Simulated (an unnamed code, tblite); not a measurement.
Cost and result up the ladder for GaMe2(NH2) (C₂H₈GaN) (12 atoms). Total charge 0; singlet. Geometry: r2SCAN-D4/def2-SVP.

| atom | x (Å) | y (Å) | z (Å) |
| --- | --- | --- | --- |
| Ga1 | -0.0778 | 0.0671 | 0.0904 |
| C2 | -0.5307 | 0.2873 | -1.8083 |
| H3 | -1.3519 | 1.0056 | -1.9570 |
| H4 | -0.8368 | -0.6775 | -2.2462 |
| H5 | 0.3425 | 0.6371 | -2.3834 |
| C6 | 1.3851 | -1.0253 | 0.8155 |
| H7 | 1.3798 | -1.0452 | 1.9164 |
| H8 | 2.3607 | -0.6304 | 0.4855 |
| H9 | 1.3200 | -2.0636 | 0.4506 |
| N10 | -1.1120 | 0.9602 | 1.2921 |
| H11 | -1.8920 | 1.5606 | 1.0458 |
| H12 | -0.9869 | 0.9242 | 2.2986 |

The unnamed code on 4 threads of Intel Xeon on a shared host; xTB runs through tblite. Times are rough, summed over both states, and most runs start from the orbitals of an earlier one. PBE0-D4/def2-TZVP serves as the yardstick here, not as an exact answer. The other state is a doublet.

The xTB rows come from tblite. HOMO above LUMO, or a gap near zero within one spin, warns that the state may not be the lowest or that an electron is smeared out.

Raw xTB energies of ions are shifted by several eV.

```tsv
level	functions	wall time	vertical IE (eV)	difference from PBE0-D4/def2-TZVP (eV)	remarks
GFN1-xTB	37	–	13.54	4.35	–
GFN2-xTB	29	–	13.20	4.01	–
PBE-D4/def2-TZVP	189	11 s	8.94	-0.25	gap within one spin near zero (+1 doublet)
PBE0-D4/def2-TZVP (with forces)	189	17 s	9.19	0.00	–
r2SCAN-D4/def2-TZVP	189	20 s	9.02	-0.16	gap within one spin near zero (+1 doublet)
```
